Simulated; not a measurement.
Bh+, configuration [Rn] 5f14 6d4 7s1.5 7p0.5 (fractional occupations, a model configuration).

Calculated with a radial shooting solver on a logarithmic mesh with Libxc functionals: scalar-relativistic Kohn-Sham, PBE, spin-polarised, spherical densities, finite nucleus; open shells are filled with parallel spins first (spin-orbit coupling, left out, can overturn this in heavy ions); Fermi nuclear charge, rms radius 5.97 fm (estimated from 0.836 A^(1/3) + 0.57 fm).

Energy parts (eV):
part                       energy
total                 -1128713.74
kinetic                1439547.67
electron-nucleus      -2958419.11
Hartree                 407163.65
exchange-correlation    -17005.96

Orbitals (lengths in bohr, moments of r in powers of bohr; r(max) is where P^2 peaks; r(90%) holds 90 % of the orbital's charge):
| orbital | occ. | eigenvalue (eV) | <r^2> | r(90%) | r(max) | <1/r> |
|---|---|---|---|---|---|---|
| 1s up | 1 | -169874.4 | 0.0001649 | 0.0202 | 0.005940 | 166.8 |
| 1s down | 1 | -169874.3 | 0.0001649 | 0.0202 | 0.005940 | 166.8 |
| 2s up | 1 | -33827.14 | 0.002412 | 0.0707 | 0.03748 | 39.42 |
| 2s down | 1 | -33827.04 | 0.002412 | 0.0707 | 0.03748 | 39.42 |
| 2p up | 3 | -26221.13 | 0.002397 | 0.0725 | 0.03389 | 29.47 |
| 2p down | 3 | -26221.03 | 0.002397 | 0.0725 | 0.03389 | 29.47 |
| 3s up | 1 | -8950.223 | 0.01559 | 0.172 | 0.1077 | 14.21 |
| 3s down | 1 | -8950.188 | 0.01559 | 0.172 | 0.1077 | 14.21 |
| 3p up | 3 | -6905.515 | 0.01808 | 0.187 | 0.1147 | 11.50 |
| 3p down | 3 | -6905.479 | 0.01808 | 0.187 | 0.1147 | 11.50 |
| 3d up | 5 | -5538.699 | 0.01533 | 0.177 | 0.09467 | 10.43 |
| 3d down | 5 | -5538.630 | 0.01533 | 0.177 | 0.09467 | 10.43 |
| 4s up | 1 | -2490.765 | 0.06995 | 0.356 | 0.2386 | 6.228 |
| 4s down | 1 | -2490.680 | 0.06995 | 0.356 | 0.2386 | 6.228 |
| 4p up | 3 | -1827.624 | 0.08629 | 0.397 | 0.2632 | 5.191 |
| 4p down | 3 | -1827.547 | 0.08629 | 0.397 | 0.2632 | 5.191 |
| 4d up | 5 | -1306.814 | 0.09306 | 0.419 | 0.2657 | 4.662 |
| 4d down | 5 | -1306.721 | 0.09306 | 0.419 | 0.2657 | 4.662 |
| 4f up | 7 | -804.7821 | 0.08546 | 0.415 | 0.2251 | 4.313 |
| 4f down | 7 | -804.6951 | 0.08546 | 0.415 | 0.2251 | 4.313 |
| 5s up | 1 | -618.2381 | 0.2757 | 0.698 | 0.4790 | 2.926 |
| 5s down | 1 | -618.0332 | 0.2757 | 0.699 | 0.4790 | 2.926 |
| 5p up | 3 | -400.9339 | 0.3641 | 0.807 | 0.5430 | 2.433 |
| 5p down | 3 | -400.7590 | 0.3641 | 0.807 | 0.5431 | 2.433 |
| 5d up | 5 | -216.0375 | 0.4777 | 0.938 | 0.6002 | 2.063 |
| 5d down | 5 | -215.8628 | 0.4772 | 0.937 | 0.6002 | 2.063 |
| 5f up | 7 | -46.7667 | 0.8185 | 1.28 | 0.6861 | 1.572 |
| 5f down | 7 | -46.2849 | 0.8036 | 1.27 | 0.6855 | 1.581 |
| 6s up | 1 | -108.2641 | 1.240 | 1.49 | 0.9760 | 1.278 |
| 6s down | 1 | -107.2834 | 1.225 | 1.48 | 0.9735 | 1.287 |
| 6p up | 3 | -54.8015 | 1.989 | 1.91 | 1.191 | 0.9776 |
| 6p down | 3 | -52.8654 | 1.948 | 1.89 | 1.183 | 0.9901 |
| 6d up | 4 | -14.8280 | 4.716 | 3.06 | 1.636 | 0.6314 |
| 6d down | 0 | -12.0368 | 4.891 | 3.14 | 1.615 | 0.6302 |
| 7s up | 1 | -16.5160 | 7.784 | 3.79 | 2.333 | 0.4789 |
| 7s down | 0.5 | -13.9203 | 8.322 | 3.95 | 2.361 | 0.4636 |
| 7p up | 0.5 | -8.0129 | 15.81 | 5.48 | 3.220 | 0.3332 |
| 7p down | 0 | -6.3508 | 18.07 | 5.88 | 3.391 | 0.3091 |

The highest occupied level is 7p up at -8.013 eV. The configuration is held as typed, so some empty levels lie below it. The spin density at the nucleus is 449.3 e/bohr^3 (1s 1.0, 2s -6.0, 3s 2.8, 4s 4.0, 5s 1.7, 6s -123.7, 7s 569.6).

Timing: the run behind this took 0.47 s of wall time on one thread (processor not recorded).
